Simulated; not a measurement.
Reaction (cleavage of the B–Ga bond): `[CH3][GaH][BH]N` + NH₃ → `NBN` + `[CH3][GaH2]`

Gas-phase electronic energies from the program, PBE0-D4/def2-TZVP geometries. CCSD(T)/CBS adds triple-zeta CCSD(T) − MP2 to the extrapolated MP2 energy (def2 sets, frozen cores). This one scheme is used for every species. DFT in def2-TZVPP. HSE06 is defined as in plane-wave codes. For Ga outer-core shells are correlated without core-valence functions, which leaves a few kJ/mol of doubt a bond. Scalar relativity is left out up to krypton. One conformer a species, not always the lowest.

`[CH3][GaH][BH]N`:

Z-matrix (Å, degrees):
```
C
Ga 1 1.981
H 1 1.094 2 109.6
H 1 1.091 2 113.5 3 -121.6
H 1 1.094 2 109.8 3 116.6
B 2 2.092 1 124.5 3 123.9
H 2 1.588 1 113.7 3 -59.3
N 6 1.390 2 125.8 1 -92.0
H 6 1.205 2 118.8 1 87.7
H 8 1.006 6 124.6 2 -0.4
H 8 1.008 6 122.7 2 180.0
```

NH₃:

```xyz
4

N     0.267   -0.030    0.086
H     0.159   -0.262   -0.894
H    -0.364   -0.629    0.604
H    -0.062    0.921    0.204
```

`NBN`:

Z-matrix (Å, degrees):
```
N
B 1 1.409
H 1 1.002 2 121.9
H 1 1.005 2 124.5 3 -180.0
N 2 1.409 1 122.9 3 180.0
H 2 1.200 1 118.5 3 -0.0
H 5 1.003 2 121.9 1 -180.0
H 5 1.005 2 124.5 1 -0.0
```

`[CH3][GaH2]`:

Cartesian coordinates in Å:
```
C -0.752 -0.138 -0.484
Ga 0.885 0.130 0.572
H -0.951 0.770 -1.064
H -0.664 -0.968 -1.185
H -1.618 -0.299 0.161
H 0.836 0.964 1.906
H 2.264 -0.458 0.094
```

| level | ΔE (kJ/mol) | difference from CCSD(T)/CBS |
| --- | --- | --- |
| HSE06-D4 | -109.4 | -3.3 |
| ωB97X-V | -114.5 | -8.4 |
| B2PLYP | -115.6 | -9.5 |
| PBE | -105.1 | 1.0 |
| revPBE | -101.3 | 4.8 |
| r2SCANh | -115.7 | -9.6 |
| CAM-B3LYP | -123.0 | -16.9 |
| CCSD(T)/def2-SVP | -122.1 | -16.0 |
| MP2/def2-QZVPP | -111.8 | -5.7 |
| CCSD/CBS(def2) | -109.1 | -3.0 |
| CCSD(T)/CBS | -106.1 | 0 |

Largest T1 diagnostic among the species: 0.013.

From r2SCAN to r2SCAN0 (25 % exact exchange), in def2-TZVPP and without D4, ΔE moves by −3.6 kJ/mol. In def2-TZVPP, CCSD(T) changes the Hartree–Fock value by +24.9 kJ/mol (the triples alone add +3.0 kJ/mol) and MP2 changes it by +20.5 kJ/mol.

CCSD(T)/CBS has its own doubt, a few kJ/mol and more with outer-core shells, so smaller differences from it don't rank the levels.

Wall times of runs on species here (4 to 11 atoms): CCSD(T)/def2-SVP single point (4 runs), 0.51 to 4.4 s each on 2 to 4 threads; HSE06-D4/def2-TZVPP single point, 2.7 s on 2 threads; wB97X-V/def2-TZVPP single point (4 runs), 1.9 to 6 s each on 2 to 4 threads; PBE0-D4/def2-TZVP relaxation (4 runs), 2.4 to 40 s each on 2 to 4 threads; MP2/def2-QZVPP single point (3 runs), 9 to 16 s each on 2 to 4 threads; PBE0-D4/def2-TZVP vibrational analysis (4 runs), 7.5 to 97 s each on 2 to 4 threads. They ran on AMD EPYC 7R13 or Arm Neoverse V2 (where recorded). Some hosts were shared with other jobs. The program was a development build.
